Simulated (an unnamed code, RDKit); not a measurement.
Molecule: 1-iodocyclopenta-1,3-diene, C$_{5}$H$_{5}$I (charge 0, singlet). SMILES: IC1=CC=CC1

Atoms: I1, C2, C3, C4, C5, C6, H7, H8, H9, H10, H11. Bonds: I1-C2, C2-C3, C2-C6, C3-C4, C3-H7, C4-C5, C4-H8, C5-C6, C5-H9, C6-H10, C6-H11.

Optimised bond lengths (Å) and angles (degrees) at several levels: MMFF94 with RDKit; r2SCAN/def2-TZVP with the unnamed code; PBE0/def2-TZVP with the unnamed code.

```tsv
coordinate	MMFF94	r2SCAN/def2-TZVP	PBE0/def2-TZVP
I1-C2	2.006	2.073	2.064
C2-C3	1.341	1.347	1.342
C2-C6	1.505	1.498	1.494
C3-C4	1.441	1.460	1.459
C3-H7	1.080	1.081	1.081
C4-C5	1.340	1.347	1.342
C4-H8	1.080	1.083	1.082
C6-H10	1.095	1.097	1.097
I1-C2-C3	126.8	126.9	126.8
I1-C2-C6	123.6	122.9	123.1
```
